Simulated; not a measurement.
Reactions of `[AlH2][SiH2]CS[SiH3]`.

Calculated with an electronic-structure code (gas phase, PBE0-D4/def2-TZVP geometries, no zero-point term in ΔE). CCSD(T)/CBS adds triple-zeta CCSD(T) − MP2 to the extrapolated MP2 energy (def2 sets, frozen cores). This one scheme is used for every species, atoms too. DFT in def2-TZVPP. No spin–orbit coupling; open shells (•) take unrestricted orbitals. Spin–orbit coupling would lower the free atoms: a little for Al, C, S, Si. One conformer a species, not always the lowest. Close contacts that the SMILES don't draw, and that count in the energies: S···Al 2.52 Å in `[AlH2][SiH2]CS[SiH3]`; Al···S 2.52 Å in `C[SiH](S)[SiH2][AlH2]`; H···Al 1.98 Å in `[CH3][AlH][SiH2]S[SiH3]`.

```csv
reaction,CCSD(T)/CBS(def2) (kJ/mol)
`[AlH2][SiH2]CS[SiH3]` + NH₃ → `N[SiH2]CS[SiH3]` + `[AlH3]`,-6
`[AlH2][SiH2]CS[SiH3]` → Al• + C• + 9 H• + S• + 2 Si•,?
`[AlH2][SiH2]CS[SiH3]` + H–F → `F[SiH2][AlH2]` + `CS[SiH3]`,?
`[AlH2][SiH2]CS[SiH3]` + NH₃ → `NC[SiH2][AlH2]` + `[SiH3]S`,84
`[AlH2][SiH2]CS[SiH3]` + HCl → `[AlH2][SiH2]Cl` + `CS[SiH3]`,-55
`[AlH2][SiH2]CS[SiH3]` → `C[SiH](S)[SiH2][AlH2]`,?
`[AlH2][SiH2]CS[SiH3]` → `[CH3][AlH][SiH2]S[SiH3]`,-106
`[AlH2][SiH2]CS[SiH3]` + `C=NB(C)F` → `CB(F)[SiH2][AlH2]` + `C=NCS[SiH3]`,176
`[AlH2][SiH2]CS[SiH3]` + CH₄ → `CC[SiH2][AlH2]` + `[SiH3]S`,44
`[AlH2][SiH2]CS[SiH3]` → `[SiH3][CH2][AlH][S][SiH3]`,-163
```

(1) Fill in the missing values. (Best estimate.)

Largest T1 diagnostic: 0.018, for Al•.

Answers

(1) The program gave: `[AlH2][SiH2]CS[SiH3]` → Al• + C• + 9 H• + S• + 2 Si•: +4265.3 kJ/mol; `[AlH2][SiH2]CS[SiH3]` + H–F → `F[SiH2][AlH2]` + `CS[SiH3]`: -78.3 kJ/mol; `[AlH2][SiH2]CS[SiH3]` → `C[SiH](S)[SiH2][AlH2]`: -82.1 kJ/mol.

Wall-clock times of runs on species here (2 to 14 atoms): PBE0-D4/def2-TZVPP single point (19 runs), 0.15 to 7.5 s each on 2 to 4 threads, plus one NVIDIA H100 GPU for one of the runs; PBE0-D4/def2-TZVP vibrational analysis (14 runs), 1.2 s to 5.4 min each on 2 to 4 threads. They ran on various AMD EPYC, Arm Neoverse and Intel Xeon processors (where recorded). Some hosts and some GPUs were shared, and the program was a development build.
